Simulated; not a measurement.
`C[Se][Ga]([F])[F]` + CH₃SH → `C[S][Ga]([F])[F]` + `C[SeH]` at 298.15 K and 1 bar (ligand exchange at a Ga–Se bond).

Program: an electronic-structure code. Geometries: PBE0-D4/def2-TZVP. ΔE: electronic, gas phase. CCSD(T)/CBS adds triple-zeta CCSD(T) − MP2 to the extrapolated MP2 energy (def2 sets, frozen cores). This one scheme is used for every species. For Ga, Se outer-core shells are correlated without core-valence functions, which leaves a few kJ/mol of doubt a bond. Scalar relativity is left out up to krypton. Each species was taken in one conformer, which may not be the lowest.

```json
{"species": "`C[Se][Ga]([F])[F]`", "CCSD(T)/CBS energy (Eh)": "-4564.21286", "H − E (kJ/mol)": "134.7", "S (J/(mol·K))": "398.4"}
{"species": "CH₃SH", "CCSD(T)/CBS energy (Eh)": "-438.22835", "H − E (kJ/mol)": "133.0", "S (J/(mol·K))": "253.2"}
{"species": "`C[S][Ga]([F])[F]`", "CCSD(T)/CBS energy (Eh)": "-2561.27813", "H − E (kJ/mol)": "136.4", "S (J/(mol·K))": "381.9"}
{"species": "`C[SeH]`", "CCSD(T)/CBS energy (Eh)": "-2441.15625", "H − E (kJ/mol)": "129.5", "S (J/(mol·K))": "267.5"}
```

H − E and S are ideal-gas, rigid-rotor, harmonic terms from PBE0-D4/def2-TZVP, for one conformer and one mirror image of each species. 1 Eh = 2625.50 kJ/mol, R = 8.31446 J/(mol·K).

Task: By hand: ΔE, ΔH, ΔS and ΔG.

Result: ΔE = (-2561.27813) + (-2441.15625) − (-4564.21286) − (-438.22835) = 0.00683 Eh = 17.9 kJ/mol. Δ(H − E) = 136.4 + 129.5 − 134.7 − 133.0 = -1.8, so ΔH = 16.1 kJ/mol. ΔS = 381.9 + 267.5 − 398.4 − 253.2 = -2.2 J/(mol·K). ΔG = 16.1 − 298.15 × (-2.2)/1000 = 16.8 kJ/mol.

Task: By hand: the equilibrium constant, and the temperature at which ΔG would vanish if ΔH and ΔS stayed fixed.

Result: log₁₀ K = −ΔG/(RT ln 10) = -2.9. ΔH and −TΔS have one sign here, so there is no such temperature.

The number of gas molecules stays the same, so ΔS is small and ΔH decides. A doubt of 5 kJ/mol in ΔE shifts log₁₀ K by 0.9 here. Other conformers and mirror images would add mixing entropy, several J/(mol·K) or more a flexible species. Modes under 60 cm⁻¹, often nearly free rotors, make the harmonic entropy too high. These are equilibria of isolated gas molecules and say nothing of rates. Largest T1 diagnostic: 0.014 (customary marks: 0.02 for closed shells, 0.045 for open ones).

ΔS is within the doubt of such terms, so its sign, and with it that verdict, could turn.

Wall times of runs on species here (6 to 8 atoms): PBE0-D4/def2-TZVP relaxation (4 runs), 2.7 to 66 s each; PBE0-D4/def2-TZVP vibrational analysis (4 runs), 7.5 s to 3 min each. They ran on 2 to 4 threads of various Arm Neoverse and Intel Xeon processors (where recorded). Some hosts were shared with other jobs. The program was a development build.
